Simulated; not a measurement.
Results of a calculation; reference values are marked as such.
Species: Fm4+. Configuration: [Rn] 5f10.

Level of theory: non-relativistic Kohn-Sham, PBE, spin-polarised, spherical densities, point nucleus; open shells are filled with parallel spins first (spin-orbit coupling, left out, can overturn this in heavy ions); relativity is left out, which matters for an element this heavy (a radial shooting solver on a logarithmic mesh with Libxc functionals).

Energy parts (Ry):
part                        energy
total                  -62567.9878
kinetic                 62556.5882
electron-nucleus      -148152.4026
Hartree                 24024.0368
exchange-correlation     -996.2102

Orbitals (lengths in bohr, moments of r in powers of bohr; r(max) is where P^2 peaks):
| orbital | occ. | eigenvalue (Ry) | r(max) | <r> |
|---|---|---|---|---|
| 1s down | 1 | -8783.088 | 0.01004 | 0.01511 |
| 1s up | 1 | -8783.088 | 0.01004 | 0.01511 |
| 2s up | 1 | -1551.994 | 0.05418 | 0.06305 |
| 2s down | 1 | -1551.988 | 0.05418 | 0.06305 |
| 2p up | 3 | -1505.968 | 0.04189 | 0.05311 |
| 2p down | 3 | -1505.965 | 0.04189 | 0.05311 |
| 3s up | 1 | -404.2443 | 0.1457 | 0.1560 |
| 3s down | 1 | -404.1795 | 0.1457 | 0.1560 |
| 3p up | 3 | -381.3047 | 0.1362 | 0.1476 |
| 3p down | 3 | -381.2451 | 0.1362 | 0.1476 |
| 3d up | 5 | -338.4368 | 0.1058 | 0.1274 |
| 3d down | 5 | -338.3927 | 0.1058 | 0.1274 |
| 4s up | 1 | -108.7148 | 0.3142 | 0.3278 |
| 4s down | 1 | -108.6908 | 0.3143 | 0.3278 |
| 4p up | 3 | -97.80463 | 0.3102 | 0.3259 |
| 4p down | 3 | -97.77893 | 0.3102 | 0.3258 |
| 4d up | 5 | -77.37661 | 0.2965 | 0.3191 |
| 4d down | 5 | -77.34571 | 0.2965 | 0.3190 |
| 4f up | 7 | -48.82176 | 0.2473 | 0.3003 |
| 4f down | 7 | -48.77259 | 0.2474 | 0.3003 |
| 5s up | 1 | -26.45302 | 0.6317 | 0.6609 |
| 5s down | 1 | -26.25703 | 0.6311 | 0.6602 |
| 5p up | 3 | -21.99194 | 0.6465 | 0.6834 |
| 5p down | 3 | -21.79076 | 0.6458 | 0.6827 |
| 5d up | 5 | -14.05358 | 0.6816 | 0.7425 |
| 5d down | 5 | -13.84427 | 0.6807 | 0.7420 |
| 6s up | 1 | -6.02607 | 1.330 | 1.444 |
| 6s down | 1 | -5.91618 | 1.338 | 1.456 |
| 6p up | 3 | -4.70543 | 1.438 | 1.587 |
| 6p down | 3 | -4.61827 | 1.449 | 1.603 |
| 5f up | 7 | -4.57606 | 0.7819 | 0.9565 |
| 5f down | 3 | -4.37722 | 0.7813 | 0.9648 |

The highest occupied level is 5f down at -59.555 eV. The electron density at the nucleus is 7.238e+05 e/bohr^3.

Run time: the calculation behind this took 0.25 s (wall time) on one thread (processor not recorded).
